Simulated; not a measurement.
The gradient vanishes at this geometry of SiGeCl4.

```xyz
6

Si     0.0000     0.0000    -1.1228
Ge     0.0000     0.0000     1.0499
Cl     1.7246     0.0000    -2.1995
Cl    -1.7246     0.0000    -2.1995
Cl     1.7789     0.0000     2.2359
Cl    -1.7789     0.0000     2.2359
```
Charge 0, spin multiplicity 1.

Minimum or saddle, according to PBE-D3(BJ)/def2-TZVP, restricted as run?

First-order saddle, 268i cm⁻¹. Vibrational wavenumbers (cm⁻¹): 268i, 48, 60, 100, 116, 143, 148, 314, 420, 441, 623, 631. The lowest imaginary mode moves mainly Si1. Stepping along it and relaxing lowers the energy by 31.3 kcal/mol: the network is kept, and the end is three-dimensional, 5 bonds (4 Cl with 1 neighbour, 1 Ge with 3 neighbours, 1 Si with 3 neighbours), SMILES Cl[Si](Cl)=[Ge]([Cl])[Cl] (that point against this one: Ge–Si 2.53 against 2.17 Å; Cl–Ge 2.20 against 2.14 Å; sorted bond angles differing by up to 17°; Cl–Ge–Si–Cl torsions 67/177° against 0/180°), and the point group is then Cs (minimum). The finite-difference Hessian keeps the D3 coordination weights fixed. Another start of this set ends 13.1 kcal/mol lower than the final point ([Cl][Ge][Si](Cl)(Cl)Cl; Cs).
